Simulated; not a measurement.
System: RbF, charge 0, singlet. RbF (SMILES [F][Rb]).
B3LYP-D3(BJ)/def2-TZVP minimum from the program:
```
Rb
F 1 2.3553
```

Wanted: atomisation energy (electronic, to ground-state atoms), in kcal/mol. Radicals and triplets start from unrestricted determinants; spin-orbit coupling is neglected. Cores are frozen in correlated methods (noble-gas shells, and filled d and f shells in the p block). Past Kr the def2 sets carry scalar-relativistic core potentials. CBS(X,Y): correlation extrapolated as X^-3, Hartree-Fock from the larger set. A bracket is a step between two methods taken in the basis named. For partners of very few electrons the exact lower level stands in for a higher one.

CCSD(T)/CBS(def2-TZVPP,def2-QZVPP) + [CCSDT(Q) - CCSD(T)]/def2-QZVPP + [CCSDTQ - CCSDT(Q)]/def2-SVP gives 116.3 kcal/mol.

### Question
What does PBE/def2-TZVPD give here, and how do the other levels compare?

### Answer
PBE gives 115.1 kcal/mol, 1.2 kcal/mol below it. Differences of the others: r2SCAN/def2-TZVPD -4.1; B3LYP/def2-TZVPD -5.7; PBE0/def2-TZVPD -8.1; wB97M-V/def2-TZVPD -2.3; B2PLYP/def2-TZVPD -3.8; CCSD(T)/CBS(def2-TZVPP,def2-QZVPP) 0.1 kcal/mol.
